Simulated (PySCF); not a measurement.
Compound: N-methyltrifluoroacetamide, C3H4F3NO.
Structure used (GFN2-xTB), in Å, numbered top down from 1:
```
atom  x, y, z in Å
C1    -1.9159    0.0253    0.0153
N2    -0.5074    0.2851    0.2032
C3     0.4391   -0.4815   -0.3518
O4     0.2743   -1.4469   -1.0508
C5     1.8611    0.0322    0.0225
F6     2.0395    0.0223    1.3578
F7     2.0284    1.3126   -0.3630
F8     2.8332   -0.6838   -0.5215
H9    -2.3965    0.8759   -0.4687
H10   -2.0089   -0.8546   -0.6185
H11   -2.3971   -0.1636    0.9753
H12   -0.2486    1.0762    0.7743
```

Computed with PBE0/def2-SVPD in PySCF (dipole) on a GFN2-xTB geometry, gas phase.

Take the most abundant isotopes and a rigid rotor. The values belong to one conformer with, in the numbering `[CH3:1][NH:2][C:3](=[O:4])[C:5]([F:6])([F:7])[F:8]`, C1–N2–C3–O4 0°.

Task: What are A, B and C (cm⁻¹)?

Result: Ia = 143.26, Ib = 340.54, Ic = 392.71 u·Å²; 505379 MHz·u·Å²/I gives 3528, 1484 and 1287 MHz, that is A = 0.11767, B = 0.04950, C = 0.04293 cm⁻¹.

Task: Classify the top.

Result: An asymmetric top: κ = (2 × 1484 − 3528 − 1287)/(3528 − 1287) = -0.82.

Task: What does the inertial defect say?

Result: Not planar: Δ = Ic − Ia − Ib = -91.08 u·Å². For a rigid frame Δ = −2 Σ m c², so Σ m c² = 45.54 u·Å² lies off the ab plane: 1.60 from hydrogen and 43.95 from heavier atoms. The atom farthest from that plane is 1.09 Å away.

Task: Give the other two planar moments, Paa and Pbb, and the rms extents of the mass along the axes.

Result: Paa = Σ m a² = (Ib + Ic − Ia)/2 = 295.00 and Pbb = Σ m b² = (Ia + Ic − Ib)/2 = 97.72 u·Å². With the mass M = 127.02 u, the rms extents √(P/M) along a, b and c are 1.52, 0.88, 0.60 Å.

Task: Where do the levels up to J = 3 lie, in K?

Result: Above 0(0,0), as E/k:
J = 1: 1(0,1) 0.133, 1(1,1) 0.231, 1(1,0) 0.241
J = 2: 2(0,2) 0.398, 2(1,2) 0.488, 2(1,1) 0.516, 2(2,1) 0.810, 2(2,0) 0.811
J = 3: 3(0,3) 0.795, 3(1,3) 0.872, 3(1,2) 0.929, 3(2,2) 1.209, 3(2,1) 1.212, 3(3,1) 1.724, 3(3,0) 1.724
The levels of one J sum to (2J + 1)J(J + 1)(A + B + C)/3.

Task: Which lines would a microwave search look for?

Result: The dipole components are |μa| = 2.69 D, |μb| = 3.21 D, |μc| = 0.00 D; the mirror of this Cs structure is the ab plane, so μc vanishes by symmetry (the 0.01 D computed is a residue) and there are no c-type lines. Intensities carry the squares of the components, which stand as 0.70 : 1.00 (a : b). Some lines, for components of 0.1 D or more:

```json
{"type": "a", "branch": "Q", "J(Ka,Kc)": "2(1,1) ← 2(1,2)", "MHz": "592", "lower level (cm⁻¹)": "0.339"}
{"type": "a", "branch": "Q", "J(Ka,Kc)": "3(1,2) ← 3(1,3)", "MHz": "1182", "lower level (cm⁻¹)": "0.606"}
{"type": "b", "branch": "Q", "J(Ka,Kc)": "1(1,0) ← 1(0,1)", "MHz": "2241", "lower level (cm⁻¹)": "0.092"}
{"type": "b", "branch": "Q", "J(Ka,Kc)": "2(1,1) ← 2(0,2)", "MHz": "2452", "lower level (cm⁻¹)": "0.277"}
{"type": "a", "branch": "R", "J(Ka,Kc)": "1(0,1) ← 0(0,0)", "MHz": "2771", "lower level (cm⁻¹)": "0.000"}
{"type": "b", "branch": "Q", "J(Ka,Kc)": "3(1,2) ← 3(0,3)", "MHz": "2793", "lower level (cm⁻¹)": "0.552"}
{"type": "b", "branch": "R", "J(Ka,Kc)": "2(0,2) ← 1(1,1)", "MHz": "3485", "lower level (cm⁻¹)": "0.161"}
{"type": "b", "branch": "R", "J(Ka,Kc)": "1(1,1) ← 0(0,0)", "MHz": "4815", "lower level (cm⁻¹)": "0.000"}
{"type": "a", "branch": "R", "J(Ka,Kc)": "2(1,2) ← 1(1,1)", "MHz": "5345", "lower level (cm⁻¹)": "0.161"}
{"type": "a", "branch": "R", "J(Ka,Kc)": "2(0,2) ← 1(0,1)", "MHz": "5528", "lower level (cm⁻¹)": "0.092"}
{"type": "b", "branch": "Q", "J(Ka,Kc)": "3(2,1) ← 3(1,2)", "MHz": "5912", "lower level (cm⁻¹)": "0.645"}
{"type": "b", "branch": "Q", "J(Ka,Kc)": "2(2,0) ← 2(1,1)", "MHz": "6145", "lower level (cm⁻¹)": "0.359"}
{"type": "b", "branch": "R", "J(Ka,Kc)": "3(0,3) ← 2(1,2)", "MHz": "6399", "lower level (cm⁻¹)": "0.339"}
{"type": "b", "branch": "Q", "J(Ka,Kc)": "2(2,1) ← 2(1,2)", "MHz": "6723", "lower level (cm⁻¹)": "0.339"}
{"type": "b", "branch": "Q", "J(Ka,Kc)": "3(2,2) ← 3(1,3)", "MHz": "7027", "lower level (cm⁻¹)": "0.606"}
{"type": "a", "branch": "R", "J(Ka,Kc)": "3(1,3) ← 2(1,2)", "MHz": "8009", "lower level (cm⁻¹)": "0.339"}
{"type": "a", "branch": "R", "J(Ka,Kc)": "3(0,3) ← 2(0,2)", "MHz": "8259", "lower level (cm⁻¹)": "0.277"}
{"type": "b", "branch": "R", "J(Ka,Kc)": "3(1,3) ← 2(0,2)", "MHz": "9869", "lower level (cm⁻¹)": "0.277"}
{"type": "b", "branch": "Q", "J(Ka,Kc)": "3(3,0) ← 3(2,1)", "MHz": "10653", "lower level (cm⁻¹)": "0.843"}
{"type": "b", "branch": "Q", "J(Ka,Kc)": "3(3,1) ← 3(2,2)", "MHz": "10720", "lower level (cm⁻¹)": "0.840"}
{"type": "b", "branch": "R", "J(Ka,Kc)": "2(2,1) ← 1(1,0)", "MHz": "11870", "lower level (cm⁻¹)": "0.167"}
{"type": "b", "branch": "R", "J(Ka,Kc)": "3(2,2) ← 2(1,1)", "MHz": "14444", "lower level (cm⁻¹)": "0.359"}
{"type": "b", "branch": "R", "J(Ka,Kc)": "3(2,1) ← 2(1,2)", "MHz": "15103", "lower level (cm⁻¹)": "0.339"}
{"type": "b", "branch": "R", "J(Ka,Kc)": "3(3,1) ← 2(2,0)", "MHz": "19019", "lower level (cm⁻¹)": "0.564"}
{"type": "b", "branch": "R", "J(Ka,Kc)": "3(3,0) ← 2(2,1)", "MHz": "19033", "lower level (cm⁻¹)": "0.563"}
```

GFN2-xTB frequencies: not computed here. These are rigid-rotor constants of the computed structure; measured ground-state constants (B0) also hold zero-point vibration. A rigid rotor knows nothing of internal rotation, which can split or shift real lines. Quadrupole hyperfine structure (14N) is left out.

Time: 27 s wall; peak memory 0.83 GiB. Hardware: one thread, Arm Neoverse V1 (aarch64), no GPU, on a shared host. This is the PBE0/def2-SVPD job that gave the dipole, with the excitations it also computed.
